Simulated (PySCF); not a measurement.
Fill in the blanks.

Species: SiEt2(OiPr)2, C10H24O2Si.
SMILES: `CC[Si](CC)(OC(C)C)OC(C)C`

```tsv
property	level	value
point group	PBE0-D3(BJ)/def2-SVP	C1
rotational constants A, B, C	PBE0-D3(BJ)/def2-SVP	?
dipole moment	B3LYP/def2-SVPD	0.74 D
HOMO energy	B3LYP/def2-SVPD	-7.12 eV
LUMO energy	B3LYP/def2-SVPD	?
lowest singlet excitation	TDDFT B3LYP/def2-SVPD	6.61 eV (188 nm, f = 0.016)
strongest line among the 10 lowest singlet transitions	TDDFT B3LYP/def2-SVPD	S2 at 6.91 eV (179 nm, f = 0.018)
lowest triplet excitation (Tamm–Dancoff)	TDA B3LYP/def2-SVPD	?
static isotropic polarisability	B3LYP/def2-SVPD	?
electronic spatial extent ⟨r²⟩ about the centre of nuclear charge	B3LYP/def2-SVPD	3279 bohr²
13C chemical shifts (computed TMS as zero) by class	GIAO KT2/pcSseg-1	69.0 (2 C), 27.3 (4 C), 13.1 (2 C), 11.0 (2 C) ppm
1H chemical shifts (computed TMS as zero) by class	GIAO KT2/pcSseg-1	4.30 (2 H), 1.23 (12 H), 1.12 (6 H), 0.62 (4 H) ppm
isotropic shieldings of nuclei other than C and H, by class	GIAO KT2/pcSseg-1	226 (2 O), 365 (1 Si) ppm
```

Electronic properties: PySCF, gas phase, density fitting. The structure is a single PBE0-D3(BJ)/def2-SVP conformer in the gas phase; no vibrational or solvent corrections. NMR classes are plain means over equivalent atoms (diastereotopic ones count apart unless rotation or inversion swaps them), as if these changed places fast; in this geometry the members of some classes differ.

Q: The LUMO energy?

A: 0.25 eV.

Q: The lowest triplet excitation (Tamm–Dancoff)?

A: 6.52 eV.

Q: Give the static isotropic polarisability.

A: 154.4 au.

Q: What are the rotational constants A, B, C?

A: 0.683, 0.552, 0.424 GHz.

With B = h/(8π²I), that is 505.379 GHz u Å² over I, the principal moments of inertia are 739.6, 916.0 and 1193.2 u Å² (most abundant isotopes); the inertial defect Ic − Ia − Ib is -462.4 u Å² (zero for a rigid planar frame, negative otherwise). No computed singlet falls in the visible range (750 to 380 nm, 1.65 to 3.26 eV); S1 lies 3.35 eV above its blue end. A dipole of 0.74 D is allowed in C1, and pure rotational transitions are dipole-allowed. The vertical singlet–triplet gap S1 − T1 is 0.09 eV (TDDFT singlet less Tamm–Dancoff triplet; S1: HOMO→LUMO, weight 0.96; T1: HOMO→LUMO, weight 0.91).

Wall-clock times with 37 atoms in the input: KT2/pcSseg-1 NMR shielding, 2 min; TDDFT B3LYP/def2-SVPD, 3.7 min; PBE0-D3(BJ)/def2-SVP geometry optimisation, 20 min. They ran on 2 threads of AMD EPYC 7R43. The times give a sense of scale, and aren't a controlled comparison. The hosts were shared with other jobs, which can slow a run.
